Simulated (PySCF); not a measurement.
[Dy(HCOO)]2+: one run

[Dy(HCOO)]2+ (singlet in the valence; each metal's 4f electrons, 9 of them, lie in its core potential, out of spins and levels). PySCF 2.14.0, RKS TPSSh, Dy lcecp-1-SVP with ECP55, O def2-SVP, C def2-SVP, H def2-SVP; non-relativistic Hamiltonian with scalar-relativistic core potentials where named; density fitting; no spin-orbit coupling. Purpose: level TPSSh.

```python
mol = gto.M(atom='''
Dy     0.00000     0.00000    -0.25718
O      1.08994    -0.00000     1.57101
O     -1.08994     0.00000     1.57101
C      0.00000     0.00000     2.25926
H      0.00000     0.00000     3.36749''',
    basis={'Dy': 'lcecp-1-SVP', 'O': 'def2-SVP', 'C': 'def2-SVP', 'H': 'def2-SVP'},
    ecp={'Dy': 'lcecp-1-SVP'},
    charge=2, spin=0)
mf = dft.RKS(mol, xc='TPSSH')
mf.grids.atom_grid = (75, 302)  # f atoms: unpruned, at least (60, 302)
mf = mf.density_fit()  # fitting sets: Dy AutoAux, O def2-universal-JKFIT, C def2-universal-JKFIT, H def2-universal-JKFIT
mf.conv_tol = 1e-08; mf.max_cycle = 55
mf.kernel(dm0)  # dm0: converged density of the relaxed state
mf.nuc_grad_method().kernel()
```

Run from Python with OMP_NUM_THREADS=2; the lines above give its settings. Where DIIS fails, smearing, a level shift and second-order steps follow.
It took 4 s on 2 threads of Arm Neoverse V1 (shared host), from an already converged density.

Q: Where do the frontier levels lie, over both spins?

A: HOMO -19.49 eV, LUMO -14.13 eV. The 4f levels lie in the core potential and are missing.

Q: What are the Mulliken charges and spins?

A: 
| atom | charge (e) | spin (e) |
| --- | --- | --- |
| Dy1 | 1.908 | 0.000 |
| O2 | -0.323 | 0.000 |
| O3 | -0.323 | 0.000 |
| C4 | 0.528 | 0.000 |
| H5 | 0.210 | 0.000 |
The spin of the 4f electrons in the core isn't counted.

Q: What forces act on the atoms (eV/Å)?

A: 
```
Dy   0.00  0.00 -0.09
O    0.12  0.00 -0.07
O   -0.13  0.00 -0.08
C    0.00  0.00  0.30
H    0.00  0.00 -0.06
```
Forces carry noise of the integration grid, about 0.01 to 0.03 eV/Å.

The geometry was relaxed with r2SCAN (Dy lcecp-1-SVP with ECP55, O def2-SVP, C def2-SVP, H def2-SVP).

An lcecp potential fixes the number of 4f electrons, so in runs with it no electron can move into or out of that shell.
